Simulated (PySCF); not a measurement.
Al2(mu-OH)2(Me)4 (C4H14Al2O2), SMILES [CH3][Al]([CH3])[OH].[CH3][Al]([CH3])[OH] (of the two monomers; the molecule is their bridged dimer), neutral, multiplicity 1. Atoms are numbered in the order given.

```xyz
22

Al     0.0000     0.0000     1.4304
Al     0.0000     0.0000    -1.4304
O     -1.2129     0.1209     0.0000
H     -1.9729     0.7085     0.0000
C      0.0744     1.7208     2.3627
H      0.9155     1.7624     3.0757
H      0.1980     2.5667     1.6659
H     -0.8393     1.9118     2.9523
C     -0.0744    -1.7208     2.3627
H      0.8393    -1.9118     2.9523
H     -0.9155    -1.7624     3.0757
H     -0.1980    -2.5667     1.6659
O      1.2129    -0.1209     0.0000
H      1.9729    -0.7085     0.0000
C      0.0744     1.7208    -2.3627
H      0.9155     1.7624    -3.0757
H     -0.8393     1.9118    -2.9523
H      0.1980     2.5667    -1.6659
C     -0.0744    -1.7208    -2.3627
H      0.8393    -1.9118    -2.9523
H     -0.1980    -2.5667    -1.6659
H     -0.9155    -1.7624    -3.0757
```

Geometry optimised at PBE0-D3(BJ)/def2-SVP. The isomer is the one that the SMILES or the coordinates give; other isomers of the formula were not compared. Other conformers were not sampled.

All values below come from HF/def2-SVP run with PySCF.

ESP charges are fitted to the potential on shells at 1.4 to 2.0 van der Waals radii. Atomic charges (e):

```json
[
 {"atom": "Al1", "ESP fit": "1.22", "Mulliken": "1.22", "Löwdin": "0.61", "IAO": "1.26"},
 {"atom": "Al2", "ESP fit": "1.22", "Mulliken": "1.22", "Löwdin": "0.61", "IAO": "1.26"},
 {"atom": "O3", "ESP fit": "-0.88", "Mulliken": "___", "Löwdin": "-0.21", "IAO": "-0.81"},
 {"atom": "H4", "ESP fit": "0.47", "Mulliken": "___", "Löwdin": "0.11", "IAO": "0.38"},
 {"atom": "C5", "ESP fit": "-0.86", "Mulliken": "___", "Löwdin": "-0.32", "IAO": "-0.77"},
 {"atom": "H6", "ESP fit": "0.15", "Mulliken": "0.04", "Löwdin": "0.03", "IAO": "0.12"},
 {"atom": "H7", "ESP fit": "0.16", "Mulliken": "0.04", "Löwdin": "0.02", "IAO": "0.12"},
 {"atom": "H8", "ESP fit": "0.14", "Mulliken": "0.04", "Löwdin": "0.02", "IAO": "0.11"},
 {"atom": "C9", "ESP fit": "-0.86", "Mulliken": "___", "Löwdin": "-0.32", "IAO": "-0.77"},
 {"atom": "H10", "ESP fit": "0.14", "Mulliken": "0.04", "Löwdin": "0.02", "IAO": "0.11"},
 {"atom": "H11", "ESP fit": "0.15", "Mulliken": "0.04", "Löwdin": "0.03", "IAO": "0.12"},
 {"atom": "H12", "ESP fit": "0.16", "Mulliken": "0.04", "Löwdin": "0.02", "IAO": "0.12"},
 {"atom": "O13", "ESP fit": "-0.88", "Mulliken": "___", "Löwdin": "-0.21", "IAO": "-0.81"},
 {"atom": "H14", "ESP fit": "0.47", "Mulliken": "___", "Löwdin": "0.11", "IAO": "0.38"},
 {"atom": "C15", "ESP fit": "-0.86", "Mulliken": "___", "Löwdin": "-0.32", "IAO": "-0.77"},
 {"atom": "H16", "ESP fit": "0.15", "Mulliken": "0.04", "Löwdin": "0.03", "IAO": "0.12"},
 {"atom": "H17", "ESP fit": "0.14", "Mulliken": "0.04", "Löwdin": "0.02", "IAO": "0.11"},
 {"atom": "H18", "ESP fit": "0.16", "Mulliken": "0.04", "Löwdin": "0.02", "IAO": "0.12"},
 {"atom": "C19", "ESP fit": "-0.86", "Mulliken": "___", "Löwdin": "-0.32", "IAO": "-0.77"},
 {"atom": "H20", "ESP fit": "0.14", "Mulliken": "0.04", "Löwdin": "0.02", "IAO": "0.11"},
 {"atom": "H21", "ESP fit": "0.16", "Mulliken": "0.04", "Löwdin": "0.02", "IAO": "0.12"},
 {"atom": "H22", "ESP fit": "0.15", "Mulliken": "0.04", "Löwdin": "0.03", "IAO": "0.12"}
]
```

Q: Fill in the missing entries. (The exact figures need the calculation; the answer reports its results.)

A: 
- O3, Mulliken: -0.73
- H4, Mulliken: 0.25
- C5, Mulliken: -0.50
- C9, Mulliken: -0.50
- O13, Mulliken: -0.73
- H14, Mulliken: 0.25
- C15, Mulliken: -0.50
- C19, Mulliken: -0.50
